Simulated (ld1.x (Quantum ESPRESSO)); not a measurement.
## americium (Am): what ld1.x (Quantum ESPRESSO) 7.5 does with a changed input

Command:

```bash
ld1.x < Am.in > Am.out
```

Input:

```
&input
   title='Am', zed=95., rel=1, dft='PBE', iswitch=3,
   config='[Rn] 5f7 6d0 7s2 7p0',
   nld=4, rlderiv=2.90, eminld=-6.0, emaxld=5.0, deld=0.02
 /
 &inputp
   pseudotype=2, tm=.true., lloc=0,
   nlcc=.false.,
   file_pseudopw='Am.UPF', file_wfcaegen='ae.wfc', file_wfcncgen='nc.wfc', file_beta='beta', file_chi='chi'
 /
4
6P  2  1   6.00   0.00  5.50  5.50  0.0
6D  3  2   0.00   0.00  2.65  2.65  0.0
5F  4  3   7.00   0.00  1.40  1.40  0.0
6S  1  0   2.00   0.00  1.75  1.75  0.0
 &test
   configts(1)='5f7 6s2 6p6 6d0 7s2 7p0'
 /
```

This is an input that runs to its end, with one change: radius of 6P set to 5.50 bohr.

**Question.** How does the run end?

**Answer.** The program runs through. The occupied levels of the test differ from the all-electron ones by at most 0.01620 Ry (unchanged input: 0.01620 Ry).

```

       Warning: n=2, l=1 expected 0 nodes, found 1
       Setting wfc to zero for this iteration
       (This warning will only be printed once per wavefunction)

     Computing logarithmic derivative in   2.90053
     Computing the partial wave expansion
       no projector for channel:   0
     R is outside the sphere for l=    2 j= 0.00
     R is outside the sphere for l=    3 j= 0.00

     ---------------------- Testing the pseudopotential ----------------------

     Am
     scalar relativistic calculation

     atomic number is 95.00   valence charge is 17.00
     dft =PBE   lsd =0 sic =0 latt =0  beta=0.20 tr2=1.0E-14
     mesh =1293 r(mesh) =  99.09937 xmin = -7.00 dx = 0.01250

     n l     nl             e AE (Ry)        e PS (Ry)    De AE-PS (Ry)
     4 3     5F   1( 7.00)       -0.18590       -0.18587       -0.00002
     1 0     6S   1( 2.00)       -3.73551       -3.73552        0.00001
     2 1     6P   1( 6.00)       -1.68010       -1.68010        0.00000
     3 2     6D   1( 0.00)       -0.08637       -0.08637       -0.00000
     2 0     7S   1( 2.00)       -0.28493       -0.30114        0.01620  !
     3 1     7P   1( 0.00)       -0.06885       -0.05532       -0.01353  !

     eps = 6.6E-15  iter = 15

     Etot =  -60780.850970 Ry,  -30390.425485 Ha, -826965.606050 eV
     Etotps =  -162.233102 Ry,     -81.116551 Ha,   -2207.293806 eV

     Ekin =     105.874350 Ry,      52.937175 Ha,    1440.493922 eV
     Encl =    -337.990058 Ry,    -168.995029 Ha,   -4598.589013 eV
     Ehrt =     148.086023 Ry,      74.043011 Ha,    2014.812984 eV
     Ecxc =     -17.595279 Ry,      -8.797639 Ha,    -239.395960 eV
     Epseu=     -60.608139 Ry,     -30.304069 Ha,    -824.615740 eV

     ---------------------- End of pseudopotential test ----------------------
```

Run times: of two timed runs behind this, the shorter took 1.4 s of wall time and the longer 6.5 s, on one thread (processor not recorded).
